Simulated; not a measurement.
Input:

Input:
```yaml
crystal:
  periodic: [false, false, false]
  atoms:
    - {symbol: Lu, position_ang: [0.74088549, 0.46403787, 0.18981553]}
    - {symbol: F, position_ang: [-0.76701178, 0.73573699, -1.07999077]}
    - {symbol: F, position_ang: [-0.02205009, -1.22174386, 0.92260210]}
basis:
  gaussian:
    orbitals: def2-TZVP
hamiltonian:
  xc: b3lyp
  dispersion: d3bj
magnetization: {spin_polarized: true, initial_magnetization: 1}
relax: {f_tol: 0.002, max_steps: 150}
```

Q: What final total energy does it print?

A: -1436.22455 Eh (B3LYP-D3(BJ)/def2-TZVP). The basis has 158 functions.

The spin state was set by rule; other spins were not relaxed.
